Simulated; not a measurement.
Reactions of C4H6F4, SMILES `FCC(F)CC(F)F`.

Computed with an electronic-structure code on PBE0-D4/def2-TZVP structures; ΔE is electronic, products minus reactants. CBS: MP2 limit from def2 TZ/QZ plus the TZ coupled-cluster correction, frozen cores. This one scheme is used for every species. DFT in def2-TZVPP. Triplets are unrestricted, without spin–orbit coupling. For Br outer-core shells are correlated without core-valence functions, which leaves a few kJ/mol of doubt a bond. Scalar relativity is left out up to krypton. Each species was taken in one conformer, which may not be the lowest. Close contacts that the SMILES don't draw, and that count in the energies: O···B 1.68 Å in `BCO`.

```json
{"reaction": "`FCC(F)CC(F)F` → `FC(F)CC(F)F` + `[CH2]` (triplet)", "CCSD(T)/CBS(def2) (kJ/mol)": "407"}
{"reaction": "`FCC(F)CC(F)F` + `BCO` → `BCOC(F)F` + `CC(F)CF`", "CCSD(T)/CBS(def2) (kJ/mol)": "-3"}
{"reaction": "`FCC(F)CC(F)F` + `OC(F)F` → `FC(F)OC(F)F` + `CC(F)CF`", "CCSD(T)/CBS(def2) (kJ/mol)": "?"}
{"reaction": "`FCC(F)CC(F)F` + HBr → `FCC(F)Br` + `CC(F)F`", "CCSD(T)/CBS(def2) (kJ/mol)": "26"}
{"reaction": "`FCC(F)CC(F)F` + H–F → `FC(F)CC(F)F` + `CF`", "CCSD(T)/CBS(def2) (kJ/mol)": "29"}
```

Fill in the missing values. (Best estimate.)

Computed: `FCC(F)CC(F)F` + `OC(F)F` → `FC(F)OC(F)F` + `CC(F)CF`: +32.8 kJ/mol.

Largest T1 diagnostic: 0.012, for `FC(F)OC(F)F`.

Wall times of runs on species here: PBE0-D4/def2-TZVP vibrational analysis (12 runs), 1.2 s to 3.9 min each. They ran on 2 to 4 threads of various AMD EPYC and Arm Neoverse processors (where recorded), plus one NVIDIA H100 GPU for one of the runs. Some shared hosts and GPUs; development build.
